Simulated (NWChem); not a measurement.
System: Ga2H4Cl2; SMILES of its parts [Cl][GaH2].[Cl][GaH2]

NWChem input:

```
start job
memory heap 200 mb stack 900 mb global 1100 mb
geometry units angstroms noautosym nocenter noautoz
  Ga     0.000000    -1.692446     0.000000
  Ga     0.000000     1.692446     0.000000
  Cl     1.697150     0.000000     0.000000
  H      0.000000    -2.301006     1.441894
  H      0.000000    -2.301006    -1.441894
  Cl    -1.697150     0.000000     0.000000
  H      0.000000     2.301006     1.441894
  H      0.000000     2.301006    -1.441894
end
basis spherical
  Ga library cc-pvtz
  Cl library cc-pvtz
  H library cc-pvtz
end
dft
  xc hfexch
  iterations 150
  semidirect filesize 400000000
end
property
  efieldgrad
end
task dft property
```

Structure relaxed at the PBE-D3(BJ)/def2-SVP level.

Vzz is the largest principal value of the second derivative of the potential at the nucleus (NWChem prints the opposite sign); η is the asymmetry. Non-relativistic.

Atoms are numbered as in the input.

### Question
Give the results of this calculation. (Hartree-Fock/cc-pVTZ.) Quantities: Vzz Ga2 (a.u.); η Ga2; Vzz Cl6 (a.u.); η Cl6.

### Answer
The vzz Ga2 (a.u.) is -2.856 and the η Ga2 is 0.38. The vzz Cl6 (a.u.) is -1.212 and the η Cl6 comes out as 0.29.
